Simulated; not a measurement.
These are frozen-core CCSD(T)/cc-pVTZ // PBE0-D3(BJ)/def2-TZVP values and carry that method's errors. The geometry is that of the parent before the electron was removed. Warnings of the run: other_roots.

Input:
```yaml
crystal:
  periodic: [false, false, false]
  atoms:
    - { symbol: Al, position_ang: [-0.160268, 0.008492, -0.000934] }
    - { symbol: Cl, position_ang: [1.93336, -0.102461, 0.011498] }
    - { symbol: H, position_ang: [-0.812594, 1.442371, -0.005451] }
    - { symbol: H, position_ang: [-0.960498, -1.348402, -0.005115] }
basis:
  gaussian: { orbitals: cc-pVTZ }
correlation:
  method: ccsd_t
total_charge: 1
magnetization:
  spin_polarized: true
  initial_magnetization: 1
```

Output:

```
WARN dft: RAYON_NUM_THREADS=2 ignored (pool sized by the plan → 2); use --threads N
Functional definition: HF
567 factors; integrals over basis functions are off by at most 1.5e-3 eV
mean field evaluation 1: about -19106.3860 eV, gradient 2.1e1 eV
mean field evaluation 2: about -19106.3918 eV, gradient 2.1e1 eV
mean field evaluation 4: about -19109.6960 eV, gradient 2.2e0 eV
mean field evaluation 8: about -19109.7967 eV, gradient 2.1e-1 eV
mean field evaluation 16: about -19109.8049 eV, gradient 7.1e-3 eV
mean field evaluation 32: about -19109.7871 eV, gradient 2.0e-1 eV
mean field evaluation 64: about -19109.9876 eV, gradient 4.1e-4 eV
mean field evaluation 96: about -19109.9502 eV, gradient 2.2e0 eV
mean field evaluation 128: about -19109.6194 eV, gradient 1.4e-1 eV
mean field evaluation 160: about -19108.5276 eV, gradient 1.0e-1 eV
mean field evaluation 192: about -19109.6199 eV, gradient 1.8e-3 eV
mean field evaluation 224: about -19104.7919 eV, gradient 1.2e1 eV
mean field evaluation 256: about -19103.8088 eV, gradient 9.7e-1 eV
mean field evaluation 288: about -19109.5887 eV, gradient 4.6e0 eV
mean field evaluation 320: about -19108.5279 eV, gradient 1.2e-2 eV
mean field -19109.98756039 eV, -702.2790896296 hartree, gradient 5.2e-6 eV, S^2 0.766983; 14 other end points of the search recorded, 0 dependent functions left out
determinant -19109.98756039 eV, -702.2790896296 hartree, with singles and doubles -19117.64427194 eV, -702.5604685891 hartree
determinant -19109.80485929 eV, -702.2723754878 hartree, with singles and doubles -19117.56380354 eV, -702.5575114298 hartree
determinant -19109.76869252 eV, -702.2710463835 hartree, with singles and doubles -19117.64998617 eV, -702.5606785831 hartree
determinant -19109.61992983 eV, -702.2655794557 hartree, with singles and doubles -19116.83086212 eV, -702.5305763296 hartree
determinant -19108.52793303 eV, -702.2254493134 hartree, with singles and doubles -19116.18105124 eV, -702.5066962201 hartree
determinant -19109.98756039 eV, -702.2790896296 hartree, with singles and doubles -19117.55177676 eV, -702.5570694538 hartree
determinant -19109.80485929 eV, -702.2723754878 hartree, with singles and doubles -19117.51683340 eV, -702.5557853092 hartree
determinant -19109.76869252 eV, -702.2710463835 hartree, with singles and doubles -19117.57899155 eV, -702.5580695790 hartree
determinant -19109.98756039 eV, -702.2790896296 hartree, with singles and doubles -19117.57541242 eV, -702.5579380483 hartree
determinant -19109.80485929 eV, -702.2723754878 hartree, with singles and doubles -19117.54860293 eV, -702.5569528177 hartree
determinant -19109.76869252 eV, -702.2710463835 hartree, with singles and doubles -19117.58414556 eV, -702.5582589854 hartree
10 core orbitals not correlated
reference -19109.76869252 eV, -702.2710463836 hartree; 6, 5 occupied and 80, 81 virtual orbitals, 567 factors
second order -6.90682428 eV of doubles, -0.00000000 eV of singles
cycle   1  -7.37038042 eV  change   -8.8e-1 eV  update   7.4e-2
cycle   2  -7.75287569 eV  change   -3.8e-1 eV  update   3.6e-2
cycle   3  -7.80562755 eV  change   -5.3e-2 eV  update   1.6e-2
cycle   4  -7.80736083 eV  change   -1.7e-3 eV  update   6.7e-3
cycle   5  -7.81029889 eV  change   -2.9e-3 eV  update   3.9e-3
cycle   6  -7.81313622 eV  change   -2.8e-3 eV  update   2.8e-3
cycle   7  -7.81504027 eV  change   -1.9e-3 eV  update   2.0e-3
cycle   8  -7.81538631 eV  change   -3.5e-4 eV  update   1.1e-3
cycle   9  -7.81537580 eV  change    1.1e-5 eV  update   3.7e-4
cycle  10  -7.81551222 eV  change   -1.4e-4 eV  update   1.2e-4
cycle  11  -7.81546509 eV  change    4.7e-5 eV  update   4.2e-5
cycle  12  -7.81546982 eV  change   -4.7e-6 eV  update   1.8e-5
cycle  13  -7.81545297 eV  change    1.7e-5 eV  update   6.5e-6
cycle  14  -7.81545136 eV  change    1.6e-6 eV  update   2.0e-6
cycle  15  -7.81545097 eV  change    4.0e-7 eV  update   8.3e-7
perturbative correction -0.34810663 eV, -0.0127926828 hartree
WARN: these amplitudes may be one of several solutions (largest doubles amplitude 0.06, level shift 2.11 eV)
Total energy: -19117.93225011 eV, -702.5710515918 hartree
```

Cost: around 60 core-seconds (rough).
